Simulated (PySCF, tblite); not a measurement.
Isomers of C6H13Si (doublet state), one GFN2-xTB conformer each. Single-point energies are computed at B3LYP/pcH-1 (PySCF, gas phase, no added dispersion term), electronic only. GFN2-xTB treats the open shell by occupation alone, and not every SCF solution was tested for stability.

```json
{"SMILES": "[CH2][C@@H]1CC[Si@H](C)C1", "GFN2-xTB relative energy (kcal/mol)": "3.2"}
{"SMILES": "[CH2][Si@@H]1CC[C@H](C)C1", "GFN2-xTB relative energy (kcal/mol)": "0.0"}
```

Conformers: `[CH2:1][C@@H:2]1[CH2:3][CH2:4][Si@H:5]([CH3:6])[CH2:7]1` (doublet state) with H–C1–C2–C3 -149° and 41°, C1–C2–C3–C4 -174°, C2–C3–C4–Si5 38°, C3–C4–Si5–C6 105°, C4–Si5–C7–C2 -15°; `[CH2:1][Si@@H:2]1[CH2:3][CH2:4][C@H:5]([CH3:6])[CH2:7]1` (doublet state) with H–C1–Si2–C3 52° and -128°, C1–Si2–C3–C4 -102°, Si2–C3–C4–C5 -39°, C3–C4–C5–C6 175°, C4–C5–C7–Si2 -38°.

Question: What does B3LYP/pcH-1 give for the same structures?

Answer: 
| SMILES | B3LYP/pcH-1 E (Eh) | B3LYP/pcH-1 (kcal/mol) | GFN2-xTB (kcal/mol) | point group |
| --- | --- | --- | --- | --- |
| [CH2][Si@@H]1CC[C@H](C)C1 | -525.95510 | 0.0 | 0.0 | C1 |
| [CH2][C@@H]1CC[Si@H](C)C1 | -525.95344 | 1.0 | 3.2 | C1 |

Both levels put the same isomer lowest. Neighbours under 5.0 kcal/mol apart ([CH2][Si@@H]1CC[C@H](C)C1 and [CH2][C@@H]1CC[Si@H](C)C1) can change places with a better method, another conformer or zero-point energy.

Question: What happens when harmonic zero-point energies from GFN2-xTB frequencies are added?

Answer: 
| SMILES | ZPE (kcal/mol) | electronic (kcal/mol) | with ZPE (kcal/mol) |
| --- | --- | --- | --- |
| [CH2][Si@@H]1CC[C@H](C)C1 | 106.4 | 0.0 | 0.0 |
| [CH2][C@@H]1CC[Si@H](C)C1 | 105.8 | 1.0 | 0.4 |

The zero-point energies span 0.6 kcal/mol. The order is unchanged.

Question: As an exercise, what shares would exp(−E/RT) give at 500 K from these electronic energies alone (no entropy, no degeneracies)?

Answer: RT = 0.994 kcal/mol: [CH2][Si@@H]1CC[C@H](C)C1 74.1 %, [CH2][C@@H]1CC[Si@H](C)C1 25.9 %.

Wall time of the runs with 20 atoms in the input: PySCF (2 runs), 1.7 to 2.2 min each. They ran on one thread of Arm Neoverse V1 or Arm Neoverse V2. Each time covers all that its run computed. The hosts were shared with other jobs.
